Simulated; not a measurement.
The gradient vanishes at this geometry of GeHCl3 (point group C3v).

```xyz
5

Ge    -0.0126    -0.0013     0.1416
Cl    -0.0864     1.9873    -0.5913
Cl     1.8320    -0.8655    -0.4484
Cl    -1.5868    -1.1049    -0.7535
H     -0.1463    -0.0156     1.6515
```
Charge 0, spin multiplicity 1.

### Question
Minimum or saddle, according to frozen-core MP2/def2-TZVP, restricted?

### Answer
Minimum. Modes (cm⁻¹): 147, 147, 185, 434, 468, 468, 730, 730, 2286.
